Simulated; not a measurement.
Values are calculated unless marked as measured or tabulated.
Question: The mean radii <r> (bohr) of the occupied orbitals of an atom or ion are listed with their occupations. Code: a radial shooting solver on a logarithmic mesh with Libxc functionals. Model: scalar-relativistic Kohn-Sham, r2SCAN, spin-polarised, spherical densities, finite nucleus; meta-GGA in the generalised Kohn-Sham scheme; Fermi nuclear charge, rms radius of each element as measured or else 0.836 A^(1/3) + 0.57 fm.

orbital  occ.      <r>
1s down     1  0.01069
1s up       1  0.01069
2s up       1  0.04482
2s down     1  0.04482
2p up       3  0.04411
2p down     3  0.04411
3s up       1   0.1164
3s down     1   0.1164
3p up       3   0.1246
3p down     3   0.1246
3d up       5   0.1146
3d down     5   0.1146
4s up       1   0.2488
4s down     1   0.2488
4p up       3   0.2754
4p down     3   0.2754
4d up       5   0.2845
4d down     5   0.2845
4f up       7   0.2720
4f down     7   0.2720
5s up       1   0.4983
5s down     1   0.4984
5p up       3   0.5704
5p down     3   0.5706
5d up       5   0.6494
5d down     5   0.6493
6s up       1    1.061
6s down     1    1.051
6p up       3    1.345
6p down     3    1.320
5f up       7   0.8335
5f down     7   0.8254
7s up       1    2.788
7s down     1    3.112
6d up       5    2.146

Name the element and its charge. Open shells, if any, are filled with parallel spins first.

Answer: Z = 107, bohrium, charge 0: Bh in [Rn] 5f14 6d5 7s2. The 1s radius gives Z: for a bare nucleus <r> = (2 gamma + 1)/(2Z) with gamma = sqrt(1 - (Z/c)^2), 0.01051 bohr for Z = 107, and screening makes it slightly larger (0.01069 here). The occupations add up to 107, and the charge is Z minus that.

The calculation behind this took 0.34 s of wall time on one thread (processor not recorded).
